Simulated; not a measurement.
The numbers below are computed, except where a source is named.
Q: Coherent X-ray form factor from a spherical all-electron density. Code: a radial shooting solver on a logarithmic mesh with Libxc functionals. Model: scalar-relativistic Kohn-Sham, exchange-only LDA, spin-polarised, spherical densities, finite nucleus; Fermi nuclear charge, rms radius of each element as measured or else 0.836 A^(1/3) + 0.57 fm.

sin(theta)/lambda (1/angstrom),f0 (electrons)
0.05,94.003
0.1,91.222
0.15,87.178
0.2,82.486
0.25,77.663
0.3,73.046
0.4,64.956
0.5,58.376
0.6,52.926
0.8,44.301
1,37.800
1.25,31.559
1.5,26.541
2,19.187

The species is in the configuration that NIST lists as its ground one. Which atom or ion scatters so?

A: The berkelium ion Bk2+, [Rn] 5f9. Extrapolating in s^2 from the first two rows gives f0(0) = 94.9, near the electron count 95; among species with that count, the fall with angle is slower the higher Z, and the table is that of Z = 97; from so few rows the species is fixed only to a neighbour or two.

Time and hardware: the run behind this took 0.28 s on one thread (processor not recorded).
